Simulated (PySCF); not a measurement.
Fe(II): octahedral complexes compared

All values are computed with PySCF: state-averaged CASSCF of the d shell with SC-NEVPT2, spin-free X2C, triple-zeta basis on the metal and double-zeta on the ligands, mean-field spin-orbit coupling; DFT geometries.

| complex | point group | M–L / Å | L–M–L / ° (cis) | solvent |
| --- | --- | --- | --- | --- |
| [Fe(H2O)6]2+ | C1 | 2.11–2.13 | 88–92 | water |
| [FeF6]4- | D4h | 2.06–2.17 | 90 | water |
| [Fe(NCH)6]2+ | Cs | 2.15 | 90 | water |
| [FeCl6]4- | Oh | 2.59 | 90 | water |
| [Fe(NH3)6]2+ | S6 | 2.23 | 89–91 | water |
| [Fe(NCS)6]4- | C1 | 2.16–2.18 | 90 | water |

What are the ground states and moments?


```
     complex  shell  ground state (NEVPT2)  total orbital splitting (CASSCF fit) / cm⁻¹  μeff(300 K) / μB
[Fe(H2O)6]2+     d6              5T2g-like                                         8394              5.27
    [FeF6]4-     d6       5B2g (from 5T2g)                                         7362              5.46
[Fe(NCH)6]2+     d6        5A' (from 5T2g)                                         8692              5.67
   [FeCl6]4-     d6                   5T2g                                         3918              5.76
[Fe(NH3)6]2+     d6        5Ag (from 5T2g)                                         8719              5.67
[Fe(NCS)6]4-     d6              5T2g-like                                         8046              5.68
```

In [Fe(NCH)6]2+, [Fe(NH3)6]2+, [Fe(NCS)6]4- the next state lies within 300 cm⁻¹ of the lowest, inside the method's error, so which of them is lowest is undecided.

In [Fe(H2O)6]2+, [FeF6]4-, [Fe(NCH)6]2+, [Fe(NH3)6]2+, [Fe(NCS)6]4- the symmetry is lower than cubic, so the total splitting isn't 10Dq alone: it holds the effect of the lower symmetry too.

Run times: 6 timed runs behind this (inputs of 7 to 25 atoms) took 12 s to 2.6 min of wall time each (median 40 s), on one thread of Arm Neoverse V1 or Arm Neoverse V2. The hosts were shared, so the times are rough.
